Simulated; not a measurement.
All-electron atom: neutral nobelium in [Rn] 5f14 7s2.

All-electron calculation, scalar-relativistic Kohn-Sham, r2SCAN, spin-unpolarised, spherical densities, finite nucleus; meta-GGA in the generalised Kohn-Sham scheme; Fermi nuclear charge, rms radius 5.9 fm (estimated from 0.836 A^(1/3) + 0.57 fm). Program: a radial shooting solver on a logarithmic mesh with Libxc functionals.

Energy parts (eV):
total: -994469.91
kinetic: 1229047.48
electron-nucleus: -2572922.06
Hartree: 364960.05
exchange-correlation: -15555.37

Orbitals (lengths in bohr, moments of r in powers of bohr; <r^-3> diverges for s and p1/2; r(max) is where P^2 peaks):
orbital  occ.  eigenvalue (eV)       <r^4>   <1/r>    r(max)  <r^-3>
1s          2        -150095.3   1.106e-07   149.8  0.006631       -
2s          2        -29282.96  0.00001432   35.42   0.04083       -
2p          6        -23306.82  0.00001474   27.63   0.03612   74760
3s          2        -7642.599   0.0005031   12.90    0.1165       -
3p          6        -6017.192   0.0006589   10.76    0.1220   18940
3d         10        -4824.406   0.0005190   9.830    0.1005    1884
4s          2        -2064.929    0.009654   5.650    0.2584       -
4p          6        -1535.146     0.01424   4.821    0.2812    5260
4d         10        -1078.223     0.01749   4.341    0.2838   487.1
4f         14        -622.8397     0.01742   3.995    0.2425   112.6
5s          2        -477.4224      0.1564   2.611    0.5249       -
5p          6        -307.7320      0.2682   2.209    0.5890    1359
5d         10        -149.5838      0.5122   1.861    0.6544   106.9
6s          2         -65.1583       3.919   1.101     1.100       -
6p          6         -26.5815       11.95  0.8283     1.352   194.6
5f         14          -6.0456       4.917   1.283    0.7830   13.20
7s          2          -4.2125       444.0  0.3256     3.187       -

The highest occupied level is 7s at -4.212 eV. Summed over all electrons, <r^2> = 85.29 bohr^2, which gives a Langevin (diamagnetic) susceptibility term of -67.6 x 10^-6 cm^3/mol. The density falls to 0.001 e/bohr^3 at r = 4.99 bohr.

Run time: the run behind this took 0.14 s on one thread (processor not recorded).
